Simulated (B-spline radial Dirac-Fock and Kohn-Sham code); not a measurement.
# Total and shell-resolved photoionisation of Cm⁺

System: the Cm⁺ ion in the configuration [Rn] 5f7 7s2.

The run's input, task.json:

```json
{"items": [{
  "Z": 96,
  "q": 1,
  "cfg": [[1, 0, 2], [2, 0, 2], [2, 1, 6], [3, 0, 2], [3, 1, 6], [3, 2, 10], [4, 0, 2], [4, 1, 6], [4, 2, 10], [4, 3, 14], [5, 0, 2], [5, 1, 6], [5, 2, 10], [5, 3, 7], [6, 0, 2], [6, 1, 6], [7, 0, 2]],
  "A": 247,
  "rrms": 5.8153,
  "do": ["binding", "quiet", "photo"],
  "hv": [42.5, 45.8, 73.3, 104.0, 165.0, 393.0, 1150.0, 2360.0, 3730.0, 4590.0, 15900.0, 16500.0, 16800.0, 22900.0, 25000.0, 26500.0, 43100.0, 44900.0, 66300.0, 70600.0, 93700.0, 116000.0, 153000.0, 156000.0]
}]}
```

Run with: `python xray_run.py task.json out`

Method: independent-particle photoionisation in a Dirac-Hartree-Slater potential with a Latter tail, all multipoles, thresholds from Dirac-Fock ΔSCF. Computed with a B-spline atomic structure program.

Computed thresholds (eV): K 128247.0, L1 24549.4, L2 23669.6, L3 18987.2, M1 6362.9, M2 5964.3, M3 4864.3, M4 4244.5, M5 4029.5, N1 1709.1, N2 1526.4, N3 1230.9, N4 941.8, N5 888.3, N6 505.8, N7 491.8, O1 407.0, O2 331.8, O3 259.5, O4 146.8, O5 135.9, O6 19.18, O7 17.79, P1 72.60, P2 47.94, P3 35.44, Q1 11.91.

```
photon energy (eV)  total (b)  K (%)  L (%)  M (%)  N (%)  O (%)  P (%)  Q (%)
              42.5  1.484e+07      –      –      –      –   74.9   24.7    0.3
              45.8  1.533e+07      –      –      –      –   81.1   18.6    0.3
              73.3  1.653e+07      –      –      –      –   89.3   10.6    0.1
               104  8.550e+06      –      –      –      –   91.3    8.6    0.1
               165  3.590e+06      –      –      –      –   92.7    7.1    0.2
               393     791500      –      –      –      –   91.6    8.1    0.3
              1150  2.419e+06      –      –      –   87.7   11.7    0.6    0.0
              2360     618900      –      –      –   86.0   13.2    0.8    0.0
              3730     220900      –      –      –   84.1   14.8    1.1    0.0
              4590     438200      –      –   69.0   25.8    4.8    0.4    0.0
             15900      24840      –      –   74.6   20.1    4.7    0.6    0.0
             16500      22590      –      –   74.6   20.1    4.7    0.6    0.0
             16800      21560      –      –   74.6   20.1    4.7    0.6    0.0
             22900      22250      –   56.5   32.4    8.7    2.1    0.3    0.0
             25000      28950      –   73.4   19.8    5.3    1.3    0.2    0.0
             26500      25010      –   73.6   19.6    5.3    1.3    0.2    0.0
             43100       7185      –   74.5   18.9    5.1    1.3    0.2    0.0
             44900       6457      –   74.6   18.8    5.1    1.3    0.2    0.0
             66300       2309      –   74.9   18.6    5.1    1.3    0.2    0.0
             70600       1954      –   74.9   18.5    5.0    1.3    0.2    0.0
             93700      916.9      –   75.0   18.4    5.0    1.3    0.2    0.0
            116000      517.2      –   75.0   18.4    5.0    1.3    0.2    0.0
            153000       1019   75.8   18.2    4.4    1.2    0.3    0.1    0.0
            156000      969.8   75.9   18.1    4.4    1.2    0.3    0.1    0.0
```

**Question.** With what power of the photon energy does the total fall between 153000 and 156000 eV?

**Answer.** As E^-2.53. The non-relativistic Born limit for an s electron far above threshold is E^-3.5; near threshold and at relativistic energies the fall is slower.

Run: 17 s of CPU time on 1 thread of Intel(R) Xeon(R) Platinum 8259CL CPU @ 2.50GHz (shared host), peak memory 0.49 GiB.
